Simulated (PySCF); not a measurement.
Isomers of C5H5FN2, one GFN2-xTB conformer each. Single-point energies are computed at PBE0/pcSseg-1 (PySCF, gas phase, no added dispersion term), electronic only.

Task: Rank them by PBE0/pcSseg-1 energy, lowest first (kcal/mol).
A. `[F:1]/[CH:2]=[CH:3]\[c:4]1[cH:5][cH:6][n:7][nH:8]1` with C2–C3–C4–C5 180°
B. `[CH2:1]=[CH:2][c:3]1[cH:4][n:5][c:6]([F:7])[nH:8]1` with C1–C2–C3–C4 180°
C. `Nc1cncc(F)c1`
D. `[H]/[N:5]=[C:4]1/[C@@H:3]([C:2]#[N:1])[C@@H:7]([F:8])[CH2:6]1` with C2–C3–C4–N5 78°, C3–C4–C6–C7 -10°, C4–C6–C7–F8 129°, C2–C3–C7–C6 103°
E. `[F:1][CH2:2][c:3]1[cH:4][cH:5][n:6][n:7][cH:8]1` with F1–C2–C3–C4 0°
F. `[CH2:1]=[CH:2][n:3]1[cH:4][cH:5][c:6]([F:7])[n:8]1` with C1–C2–N3–C4 180°
G. `Cc1nccnc1F`

Result: G (0.0), C (1.2), B (12.1), A (21.9), F (28.3), E (30.6), D (41.2).

As drawn, the lowest has an aromatic ring, which the highest lacks; the highest has a four-membered ring, a C≡N group and a C=N bond, which the lowest lacks. Neighbours under 2.5 kcal/mol apart (Cc1nccnc1F and Nc1cncc(F)c1; C=Cn1ccc(F)n1 and FCc1ccnnc1) can change places with a better method, another conformer or zero-point energy. GFN2-xTB itself gives, in the same order: 0.0, 1.4, 6.3, 18.6, 15.7, 23.1, 46.6. Both levels put the same isomer lowest; measured from each level's own lowest isomer, the values differ by up to 12.6 kcal/mol (C=Cn1ccc(F)n1: 15.7 against 28.3).

Task: Which frontier levels, dipoles and rotational constants go with these structures?

Result: 
```tsv
SMILES	HOMO (eV, PBE0/pcSseg-1)	LUMO (eV)	dipole (D)	A, B, C (MHz)
Cc1nccnc1F	-7.74	-1.54	1.35	3291, 2405, 1401
Nc1cncc(F)c1	-6.43	-0.69	3.93	3872, 1829, 1243
C=Cc1cnc(F)[nH]1	-6.39	-0.92	3.42	5311, 1432, 1128
F/C=C\c1ccn[nH]1	-6.63	-0.93	2.95	5647, 1450, 1154
C=Cn1ccc(F)n1	-6.85	-0.82	3.40	5060, 1539, 1180
FCc1ccnnc1	-6.76	-1.46	3.24	5420, 1473, 1167
[H]/N=C1\C[C@H](F)[C@@H]1C#N	-8.04	-1.11	5.52	2633, 2203, 1350
```

Task: As an exercise, what shares would exp(−E/RT) give at 1000 K from these electronic energies alone (no entropy, no degeneracies)?

Result: RT = 1.987 kcal/mol: Cc1nccnc1F 64.1 %, Nc1cncc(F)c1 35.7 %, C=Cc1cnc(F)[nH]1 0.1 %, F/C=C\c1ccn[nH]1 under 0.1 %, C=Cn1ccc(F)n1 under 0.1 %, FCc1ccnnc1 under 0.1 %, [H]/N=C1\C[C@H](F)[C@@H]1C#N under 0.1 %.

Time and hardware: 7 timed runs behind this (PBE0/pcSseg-1 NMR shielding; inputs of 13 atoms) took 18 to 50 s of wall time each (median 31 s), on one thread of various Arm Neoverse and Intel Xeon processors (where recorded). Some hosts were shared, so the times are rough.
